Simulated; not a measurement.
Ti2+, configuration [Ar] 3d2 (the NIST ground configuration). All-electron calculation, scalar-relativistic Kohn-Sham, PBE, spin-polarised, spherical densities, finite nucleus; open shells are filled with parallel spins first; Fermi nuclear charge, rms radius 3.5921 fm. Program: a radial shooting solver on a logarithmic mesh with Libxc functionals.

Unscreened Slater integrals over Kohn-Sham orbitals (hartree). They are taken over the spin-up orbitals.

integral      value
F0(3d,3d)   0.65057
F2(3d,3d)   0.29886
F4(3d,3d)   0.18551
F0(3d,3p)   0.72852
F2(3d,3p)   0.34091
G1(3d,3p)   0.42563
G3(3d,3p)   0.25530
F0(3d,3s)   0.74979
G2(3d,3s)   0.32014
F0(3d,2p)   0.91830
F2(3d,2p)   0.14905
G1(3d,2p)   0.10108
G3(3d,2p)  0.057139
F0(3p,3p)   0.83460
F2(3p,3p)   0.41877
F0(3p,3s)   0.86308
G1(3p,3s)   0.57339
F0(3p,2p)    1.1364
F2(3p,2p)   0.21638
G0(3p,2p)  0.084819
G2(3p,2p)  0.087691
F0(3s,3s)   0.89480
F0(3s,2p)    1.1908
G1(3s,2p)  0.095503
F0(2p,2p)    3.1538
F2(2p,2p)    1.4782

Derived for the open shells (J is the average intra-shell exchange parameter used in DFT+U). 3d: Racah B = F2/49 - 5 F4/441 = 0.003996 hartree, C = 35 F4/441 = 0.01472 hartree, C/B = 3.68, F4/F2 = 0.621, J = (F2 + F4)/14 = 0.03460 hartree.

Time and hardware: the run behind this took 0.18 s of wall time on one thread (processor not recorded).
